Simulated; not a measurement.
Pu XV, 80 electrons, occupied as [Hg].

Method: scalar-relativistic Kohn-Sham, LB94 model potential, spin-polarised, spherical densities, finite nucleus; Fermi nuclear charge, rms radius 5.8948 fm; computed with a radial shooting solver on a logarithmic mesh with Libxc functionals.

Energy parts (eV):
part                   energy
kinetic             953776.29
electron-nucleus  -2021599.66
Hartree             278212.77
(The LB94 potential has no energy functional, so no total or exchange-correlation energy is given.)

Orbitals (lengths in bohr, moments of r in powers of bohr):
orbital  occ.  eigenvalue (eV)      <r>
1s          2        -122802.9  0.01321
2s          2        -23383.24  0.05541
2p          6        -19342.30  0.05191
3s          2        -6144.953   0.1430
3p          6        -5028.826   0.1476
3d         10        -4087.848   0.1344
4s          2        -1774.265   0.3093
4p          6        -1410.776   0.3337
4d         10        -1053.898   0.3454
4f         14        -679.9652   0.3383
5s          2        -588.7049   0.6313
5p          6        -471.7133   0.7071
5d         10        -350.3680   0.8047
6s          2        -268.7799    1.211

The highest occupied level is 6s at -268.78 eV. The density falls to 0.001 e/bohr^3 at r = 2.26 bohr. For comparison, the ionisation energy in NIST's Atomic Spectra Database is 258 eV (theoretical). In exact Kohn-Sham theory the highest level is minus the ionisation energy; the functional's error, spin-orbit coupling or QED terms that a run lacks, the filling of open shells and the uncertainty of a tabulated value can all part the two. Summed over all electrons, <r^2> = 19.44 bohr^2, which gives a Langevin (diamagnetic) susceptibility term of -15.4 x 10^-6 cm^3/mol. The electron density at the nucleus is 8.04e+06 e/bohr^3 (large components only).

Beside tabulated values, note that scalar-relativistic runs lack spin-orbit coupling.

Cost: the run behind this took 0.57 s on one thread (processor not recorded).
